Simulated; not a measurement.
U XXIV, 69 electrons, occupied as [Xe] 4f14 5d1 (the NIST ground configuration).

Calculated with a radial shooting solver on a logarithmic mesh with Libxc functionals: Dirac Kohn-Sham, LB94 model potential, spin-unpolarised, spherical densities, finite nucleus; open shells fill j = l - 1/2 first; Fermi nuclear charge, rms radius 5.8571 fm.

Energy parts (eV):
| part | energy |
|---|---|
| kinetic | 930672.40 |
| electron-nucleus | -1920911.38 |
| Hartree | 244337.09 |
(The LB94 potential has no energy functional, so no total or exchange-correlation energy is given.)

Orbitals (lengths in bohr, moments of r in powers of bohr; r(max) is where P^2 peaks; r(90%) holds 90 % of the orbital's charge):
| orbital | occ. | eigenvalue (eV) | r(90%) | <r> | r(max) | <r^4> | small-component weight |
|---|---|---|---|---|---|---|---|
| 1s1/2 | 2 | -116563.6 | 0.0253 | 0.01364 | 0.008124 | 1.953e-07 | 1.27e-01 |
| 2s1/2 | 2 | -22252.55 | 0.0893 | 0.05645 | 0.04852 | 0.00002644 | 3.01e-02 |
| 2p1/2 | 2 | -21517.80 | 0.0773 | 0.04565 | 0.03456 | 0.00001505 | 3.03e-02 |
| 2p3/2 | 4 | -17662.55 | 0.0908 | 0.05588 | 0.04353 | 0.00002847 | 2.56e-02 |
| 3s1/2 | 2 | -6036.813 | 0.217 | 0.1469 | 0.1369 | 0.0009372 | 1.03e-02 |
| 3p1/2 | 2 | -5694.120 | 0.209 | 0.1379 | 0.1266 | 0.0007919 | 1.03e-02 |
| 3p3/2 | 4 | -4805.303 | 0.234 | 0.1562 | 0.1443 | 0.001257 | 8.93e-03 |
| 3d3/2 | 4 | -4249.773 | 0.209 | 0.1346 | 0.1109 | 0.0007945 | 8.84e-03 |
| 3d5/2 | 6 | -4068.901 | 0.216 | 0.1400 | 0.1157 | 0.0009072 | 8.49e-03 |
| 4s1/2 | 2 | -1938.005 | 0.457 | 0.3191 | 0.3045 | 0.01891 | 3.75e-03 |
| 4p1/2 | 2 | -1782.244 | 0.459 | 0.3169 | 0.3000 | 0.01913 | 3.67e-03 |
| 4p3/2 | 4 | -1549.614 | 0.509 | 0.3528 | 0.3345 | 0.02892 | 3.13e-03 |
| 4d3/2 | 4 | -1297.299 | 0.515 | 0.3485 | 0.3219 | 0.02988 | 2.94e-03 |
| 4d5/2 | 6 | -1254.062 | 0.530 | 0.3591 | 0.3318 | 0.03343 | 2.82e-03 |
| 4f5/2 | 6 | -922.9901 | 0.532 | 0.3449 | 0.2805 | 0.03336 | 2.50e-03 |
| 4f7/2 | 8 | -911.4438 | 0.539 | 0.3499 | 0.2848 | 0.03514 | 2.45e-03 |
| 5s1/2 | 2 | -820.3771 | 0.891 | 0.6359 | 0.6182 | 0.2783 | 1.37e-03 |
| 5p1/2 | 2 | -756.3507 | 0.920 | 0.6528 | 0.6317 | 0.3141 | 1.30e-03 |
| 5p3/2 | 4 | -690.5666 | 1.00 | 0.7130 | 0.6944 | 0.4416 | 1.13e-03 |
| 5d3/2 | 1 | -590.6776 | 1.07 | 0.7549 | 0.7294 | 0.5718 | 1.01e-03 |
| 5d5/2 | 0 | -579.0367 | 1.09 | 0.7715 | 0.7472 | 0.6212 | 9.74e-04 |

The highest occupied level is 5d3/2 at -590.68 eV. For comparison, the ionisation energy in NIST's Atomic Spectra Database is 585 eV (theoretical). In exact Kohn-Sham theory the highest level is minus the ionisation energy; the functional's error, spin-orbit coupling or QED terms that a run lacks, the filling of open shells and the uncertainty of a tabulated value can all part the two. The density falls to 0.001 e/bohr^3 at r = 1.63 bohr. Summed over all electrons, <r^2> = 9.668 bohr^2, which gives a Langevin (diamagnetic) susceptibility term of -7.66 x 10^-6 cm^3/mol.

Beside tabulated values, note that spin-unpolarised runs miss the spin-polarisation part of the exchange energy of open shells.

The calculation behind this took 0.31 s of wall time on one thread (processor not recorded).
